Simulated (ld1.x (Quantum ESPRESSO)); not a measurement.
# samarium (Sm): RRKJ pseudisation with PBE, scalar-relativistic reference atom.

ld1.x (Quantum ESPRESSO) 7.5 was run on this input:

```
&input
   title='Sm', zed=62., rel=1, dft='PBE', iswitch=3,
   config='[Xe] 4f6 5d0 6s2 6p0',
   nld=4, rlderiv=3.85, eminld=-5.0, emaxld=5.0, deld=0.02
 /
 &inputp
   pseudotype=2, tm=.false., rho0=0.005, lloc=2,
   nlcc=.false.,
   file_pseudopw='Sm.UPF', file_wfcaegen='ae.wfc', file_wfcncgen='nc.wfc', file_beta='beta', file_chi='chi'
 /
4
5S  1  0   2.00   0.00  1.65  1.65  0.0
5P  2  1   6.00   0.00  2.60  2.60  0.0
4F  4  3   6.00   0.00  1.60  1.60  0.0
5D  3  2   0.00   0.00  3.55  3.55  0.0
 &test
   configts(1)='4f6 5s2 5p6 5d0 6s2 6p0'
 /
```

Command:

```bash
ld1.x < Sm.in > Sm.out
```

Resulting log (shortened: banner, matrices, multipoles, cross overlaps and the repeated all-electron block are left out):

```
[... start of the log left out ...]
      Wfc   5S  rcut= 1.645  Estimated cut-off energy=       18.47 Ry
      Using 4 Bessel functions for this wfc, rho(0) = 0.005
      This function has    0 nodes for 0 < r <    1.645

      Wfc   5P  rcut= 2.580  Estimated cut-off energy=       27.64 Ry
      This function has    0 nodes for 0 < r <    2.580

      Wfc   4F  rcut= 1.605  Estimated cut-off energy=      115.47 Ry
      This function has    0 nodes for 0 < r <    1.605

       Warning: n=2, l=0 expected 1 nodes, found 2
       Setting wfc to zero for this iteration
       (This warning will only be printed once per wavefunction)

     ------------------- End of pseudopotential generation -------------------

     Computing logarithmic derivative in   3.87341

       Warning: n=1, l=0 expected 0 nodes, found 1
       Setting wfc to zero for this iteration
       (This warning will only be printed once per wavefunction)

       Warning: n=2, l=1 expected 0 nodes, found 1
       Setting wfc to zero for this iteration
       (This warning will only be printed once per wavefunction)

       Warning: n=4, l=3 expected 0 nodes, found 1
       Setting wfc to zero for this iteration
       (This warning will only be printed once per wavefunction)

 %%%%%%%%%%%%%%%%%%%%%%%%%%%%%%%%%%%%%%%%%%%%%%%%%%%%%%%%%%%%%%%%%%%%%%%%%%%%%%
     Error in routine run_pseudo (1):
     Errors in PS-KS equation
 %%%%%%%%%%%%%%%%%%%%%%%%%%%%%%%%%%%%%%%%%%%%%%%%%%%%%%%%%%%%%%%%%%%%%%%%%%%%%%

     stopping ...
```

The run stopped because the pseudo-atom solver did not find the valence states with the expected number of nodes, which is the usual sign of a ghost state.

The run took about 0.98 s on one core of a shared server CPU.
